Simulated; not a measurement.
Results of a calculation; reference values are marked as such.
N+, configuration [He] 2s1.75 2p2 3d0.25 (fractional occupations, a model configuration).

Code: a radial shooting solver on a logarithmic mesh with Libxc functionals. Model: Dirac Kohn-Sham, PBE, spin-unpolarised, spherical densities, point nucleus; open shells are shared between the two j in proportion to 2j + 1.

Energy parts (eV):
part                     energy
total                 -1460.370
kinetic                1458.372
electron-nucleus      -3339.922
Hartree                 586.524
exchange-correlation   -165.343

Orbitals (lengths in bohr, moments of r in powers of bohr; <r^-3> diverges for s and p1/2):
| orbital | occ. | eigenvalue (eV) | <r^2> | <r^-3> |
|---|---|---|---|---|
| 1s1/2 | 2 | -405.5388 | 0.07129 | - |
| 2s1/2 | 1.75 | -35.1755 | 1.798 | - |
| 2p1/2 | 0.666667 | -23.4102 | 1.937 | - |
| 2p3/2 | 1.33333 | -23.3849 | 1.941 | 4.047 |
| 3s1/2 | 0 | -6.8501 | 20.71 | - |
| 3p1/2 | 0 | -4.9673 | 29.76 | - |
| 3p3/2 | 0 | -4.9652 | 29.79 | 0.3474 |
| 3d3/2 | 0.1 | -3.0771 | 47.58 | 0.01451 |
| 3d5/2 | 0.15 | -3.0771 | 47.58 | 0.01451 |

The highest occupied level is 3d5/2 at -3.077 eV. The configuration is held as typed, so some empty levels lie below it. The density falls to 0.001 e/bohr^3 at r = 3.02 bohr. Summed over all electrons, <r^2> = 19.06 bohr^2, which gives a Langevin (diamagnetic) susceptibility term of -15.1 x 10^-6 cm^3/mol.

Timing: the run behind this took 0.06 s of wall time on one thread (processor not recorded).
